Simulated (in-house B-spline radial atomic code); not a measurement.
Inner levels of roentgenium as electrons are removed. A shift is the extra binding of the orbital against the neutral atom ([Rn] 5f14 6d10 7s1). The density at the nucleus is averaged over the nuclear charge. Computed with a radial B-spline atomic code at the basis-set limit: Dirac-Hartree-Fock, average of the configuration, finite nuclei.

For ions that NIST doesn't list, the configuration is carried over from the isoelectronic series.

| ion | configuration | shift of 5d3/2 (eV) | shift of 5p3/2 (eV) | shift of 1s1/2 (eV) | radius of 5d3/2 (bohr) | radius of 5p3/2 (bohr) | radius of 1s1/2 (bohr) | Σ<r²> (bohr²) | change of density at nucleus (bohr⁻³) |
| --- | --- | --- | --- | --- | --- | --- | --- | --- | --- |
| Rg30+ | [Xe] 4f14 5d10 5f1 6s2 | 766.9 | 779.54 | 866.53 | 0.54497 | 0.5278 | 0.0099944 | 10.171 | 20211.8 |
| Rg31+ | [Xe] 4f14 5d10 5f1 6s1 | ? | ? | ? | ? | ? | ? | ? | ? |
| Rg32+ | [Xe] 4f14 5d10 5f1 | ? | ? | ? | ? | ? | ? | ? | ? |
| Rg33+ | [Xe] 4f14 5d10 | 872.41 | 886.1 | 996.12 | 0.53847 | 0.52254 | 0.0099943 | 8.2315 | -13418.7 |
| Rg34+ | [Xe] 4f14 5d9 | 913.83 | 926.55 | 1051.32 | 0.53498 | 0.52019 | 0.0099944 | 7.832 | -11708.1 |
| Rg35+ | [Xe] 4f14 5d8 | 955.64 | 967.34 | 1107.3 | 0.53185 | 0.51785 | 0.0099944 | 7.4417 | -9954 |

Task: Fill in the row of Rg31+.

Result: shift of 5d3/2 (eV): 799.92; shift of 5p3/2 (eV): 812.61; shift of 1s1/2 (eV): 906.87; radius of 5d3/2 (bohr): 0.54317; radius of 5p3/2 (bohr): 0.52625; radius of 1s1/2 (bohr): 0.0099944; Σ<r²> (bohr²): 9.4207; change of density at nucleus (bohr⁻³): 3130.6.

Task: Fill in the row of Rg32+.

Result: shift of 5d3/2 (eV): 833.25; shift of 5p3/2 (eV): 845.99; shift of 1s1/2 (eV): 947.76; radius of 5d3/2 (bohr): 0.54138; radius of 5p3/2 (bohr): 0.5247; radius of 1s1/2 (bohr): 0.0099943; Σ<r²> (bohr²): 8.6872; change of density at nucleus (bohr⁻³): -14492.5.

Timing: 7 timed runs behind this took 1.1 to 2.2 s of wall time each (median 1.4 s), on one thread (processor not recorded).
